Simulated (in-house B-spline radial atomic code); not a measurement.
Whole-atom quantities along the 55-electron series, configuration [Kr] 4d10 4f9. Computed with a radial B-spline atomic code at the basis-set limit: non-relativistic Hartree-Fock, average of the configuration, point nuclei.

For ions that NIST doesn't list, the configuration is carried over from the isoelectronic series.

This level leaves out relativity, spin-orbit splitting included, which matters for heavy ions.

| ion | Z | E/Z² (Eh) | Σ<r²> (bohr²) | n(0)/Z³ (bohr⁻³) | Lamb diamagnetic shielding (ppm) | repulsion over attraction |
| --- | --- | --- | --- | --- | --- | --- |
| Es44+ | 99 | -3.0015 | 3.2167 | 0.72273 | 11838.4 | 0.1089 |
| Fm45+ | 100 | -3.0089 | 3.1248 | 0.72296 | 11975 | 0.10799 |
| Md46+ | 101 | -3.0161 | 3.0369 | 0.72319 | 12111.6 | 0.10709 |
| No47+ | 102 | -3.0232 | 2.9527 | 0.72342 | 12248.2 | 0.10621 |
| Lr48+ | 103 | -3.0302 | 2.8721 | 0.72364 | 12384.8 | 0.10534 |
| Rf49+ | 104 | -3.0371 | 2.7948 | 0.72385 | 12521.4 | 0.10448 |
| Db50+ | 105 | -3.0438 | 2.7207 | 0.72407 | 12658 | 0.10364 |
| Sg51+ | 106 | -3.0505 | 2.6495 | 0.72428 | 12794.6 | 0.10281 |
| Bh52+ | 107 | -3.057 | 2.5812 | 0.72449 | 12931.2 | 0.10199 |
| Hs53+ | 108 | -3.0635 | 2.5155 | 0.72469 | 13067.8 | 0.10118 |
| Mt54+ | 109 | -3.0698 | 2.4523 | 0.72489 | 13204.4 | 0.10038 |
| Ds55+ | 110 | -3.076 | 2.3916 | 0.72509 | 13341 | 0.099598 |
| Rg56+ | 111 | -3.0822 | 2.3331 | 0.72528 | 13477.5 | 0.098825 |
| Cn57+ | 112 | -3.0882 | 2.2767 | 0.72547 | 13614.1 | 0.098063 |
| Fl59+ | 114 | -3.1 | 2.1701 | 0.72585 | 13887.2 | 0.096571 |
| Mc60+ | 115 | -3.1058 | 2.1196 | 0.72603 | 14023.8 | 0.09584 |
| Lv61+ | 116 | -3.1115 | 2.0709 | 0.72621 | 14160.3 | 0.09512 |
| Ts62+ | 117 | -3.1171 | 2.0239 | 0.72639 | 14296.9 | 0.094411 |
| Og63+ | 118 | -3.1226 | 1.9785 | 0.72656 | 14433.4 | 0.093711 |

(1) With what power of Z does the column «Σ<r²> (bohr²)» change over this range?

Results:

(1) A fit of the logarithm of its size against log Z from Z = 99 to 118 has slope -2.77. Unscreened non-relativistic hydrogenic orbitals would give -2.

Time and hardware: 19 timed runs behind this took 0.05 to 0.26 s of wall time each (median 0.08 s), on one thread (processor not recorded).
